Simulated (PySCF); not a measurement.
Isomers of C2H4O2Si. Method used: PBE0-D3(BJ)/def2-SVP geometry optimisation, gas phase in PySCF. One conformer each; no zero-point energy, no entropy. No frequencies were run at this level. Point groups hold within 0.08 Å.

Task: Order them by energy at this level, lowest first, and give relative energies in kcal/mol.
A. `[O:1]=[CH:2][SiH2:3][CH:4]=[O:5]` with O1–C2–Si3–C4 80°, C2–Si3–C4–O5 107°
B. `[CH:1]#[C:2][SiH:3]([OH:4])[OH:5]` with C2–Si3–O4–H -53°, C2–Si3–O5–H 12°

Result: B (0.0), A (51.9).

As drawn, the lower has a C≡C bond, an O–H bond and an Si–O bond, which the higher lacks; the higher has a C=O bond, which the lower lacks.

```tsv
SMILES	E (Eh)	E rel (kcal/mol)	dipole (D)	point group	A, B, C (MHz)
C#C[SiH](O)O	-517.94437	0.0	3.05	–	6381, 2937, 2232
O=C[SiH2]C=O	-517.86174	51.9	1.36	C1	8340, 2133, 1894
```

Task: How do the relative energies change in single points at PBE0/pcSseg-1 (no added dispersion term) on the same geometries?

Result: 
```json
{"SMILES": "C#C[SiH](O)O", "PBE0-D3(BJ)/def2-SVP (kcal/mol)": "0.0", "PBE0/pcSseg-1 (kcal/mol)": "0.0", "shift": "0.0"}
{"SMILES": "O=C[SiH2]C=O", "PBE0-D3(BJ)/def2-SVP (kcal/mol)": "51.9", "PBE0/pcSseg-1 (kcal/mol)": "54.4", "shift": "+2.5"}
```

Each column counts from its own lowest isomer. The order is unchanged; the largest shift is 2.5 kcal/mol.

Wall-clock times with 9 atoms in the input: PBE0/pcSseg-1 NMR shielding (2 runs), 5.9 to 8.3 s each; PBE0-D3(BJ)/def2-SVP geometry optimisation (2 runs), 12 to 49 s each. They ran on one thread (processor not recorded). This isn't a like-for-like benchmark.
